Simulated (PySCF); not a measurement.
Isomers of C5H12Si, mass 100.071 u with the commonest isotopes. Computed with PBE0-D3(BJ)/def2-SVP geometry optimisation, gas phase (PySCF 2.14.0). One conformer each, none proved a minimum here; rigid rotors.

Question: Order these by dipole moment, smallest first.
A. `C=C[Si](C)(C)C`
B. `[CH2:1]=[CH:2][CH2:3][CH2:4][CH2:5][SiH3:6]` with C1–C2–C3–C4 121°, C2–C3–C4–C5 179°, C3–C4–C5–Si6 178°
C. `[CH3:1][C:2]([CH3:3])=[CH:4][CH2:5][SiH3:6]` with C2–C4–C5–Si6 -95°

Answer: A (0.18 D), B (0.65 D), C (0.84 D).

Question: Order these by out-of-plane moment Σ m c² = (Ia + Ib − Ic)/2, smallest first.
A. `C=C[Si](C)(C)C`
B. `[CH3:1][C:2]([CH3:3])=[CH:4][CH2:5][SiH3:6]` with C2–C4–C5–Si6 -95°
C. `[CH3:1][SiH2:2][CH:3]1[CH2:4][CH2:5][CH2:6]1` with C1–Si2–C3–C4 168°, Si2–C3–C4–C5 -101°, C3–C4–C5–C6 -16°, C4–C5–C6–C3 16°, Si2–C3–C6–C5 101°
D. `[CH3:1][C@H:2]1[CH2:3][CH2:4][SiH2:5][CH2:6]1` with C1–C2–C3–C4 176°, C2–C3–C4–Si5 -37°, C3–C4–Si5–C6 13°, C4–Si5–C6–C2 14°
E. `[CH3:1][SiH:2]1[CH2:3][CH2:4][CH2:5][CH2:6]1` with C1–Si2–C3–C4 107°, Si2–C3–C4–C5 35°, C3–C4–C5–C6 -50°, C4–C5–C6–Si2 38°
F. `[CH2:1]=[CH:2][CH2:3][CH2:4][CH2:5][SiH3:6]` with C1–C2–C3–C4 121°, C2–C3–C4–C5 179°, C3–C4–C5–Si6 178°

Answer: D (13.93 u·Å²), F (16.66 u·Å²), C (25.92 u·Å²), E (28.82 u·Å²), B (34.40 u·Å²), A (80.10 u·Å²).

Question: Order these by rotational constant B, largest first.
A. `[CH3:1][C:2]([CH3:3])=[CH:4][CH2:5][SiH3:6]` with C2–C4–C5–Si6 -95°
B. `[CH3:1][C@H:2]1[CH2:3][CH2:4][SiH2:5][CH2:6]1` with C1–C2–C3–C4 176°, C2–C3–C4–Si5 -37°, C3–C4–Si5–C6 13°, C4–Si5–C6–C2 14°
C. `[CH2:1]=[CH:2][CH2:3][CH2:4][CH2:5][SiH3:6]` with C1–C2–C3–C4 121°, C2–C3–C4–C5 179°, C3–C4–C5–Si6 178°
D. `C=C[Si](C)(C)C`
E. `[CH3:1][SiH2:2][CH:3]1[CH2:4][CH2:5][CH2:6]1` with C1–Si2–C3–C4 168°, Si2–C3–C4–C5 -101°, C3–C4–C5–C6 -16°, C4–C5–C6–C3 16°, Si2–C3–C6–C5 101°
F. `[CH3:1][SiH:2]1[CH2:3][CH2:4][CH2:5][CH2:6]1` with C1–Si2–C3–C4 107°, Si2–C3–C4–C5 35°, C3–C4–C5–C6 -50°, C4–C5–C6–Si2 38°

Answer: F (2206 MHz), B (2157 MHz), D (1948 MHz), E (1698 MHz), A (1346 MHz), C (856.8 MHz).

| SMILES | point group | Ia (u·Å²) | Ib (u·Å²) | Ic (u·Å²) | κ | μa (D) | μb (D) | μc (D) |
| --- | --- | --- | --- | --- | --- | --- | --- | --- |
| CC(C)=CC[SiH3] | C1 | 95.41 | 375.49 | 402.09 | -0.96 | 0.67 | 0.26 | 0.43 |
| C[SiH2]C1CCC1 | C1 | 87.69 | 297.70 | 333.55 | -0.91 | 0.16 | 0.67 | 0.47 |
| C=CCCC[SiH3] | C1 | 44.84 | 589.83 | 601.35 | -1.00 | 0.41 | 0.49 | 0.07 |
| C[C@H]1CC[SiH2]C1 | C1 | 101.74 | 234.28 | 308.16 | -0.69 | 0.67 | 0.29 | 0.08 |
| C=C[Si](C)(C)C | Cs | 163.70 | 259.38 | 262.87 | -0.96 | 0.16 | 0.08 | 0.00 |
| C[SiH]1CCCC1 | C1 | 110.45 | 229.11 | 281.91 | -0.70 | 0.03 | 0.06 | 0.54 |

Cost: 6 timed runs behind this (PBE0-D3(BJ)/def2-SVP geometry optimisation; inputs of 18 atoms) took 34 s to 2.2 min of wall time each (median 51 s), on one thread of Arm Neoverse V2 or Intel Xeon Platinum 8488C (where recorded). Some hosts were shared with other jobs, which can slow a run.
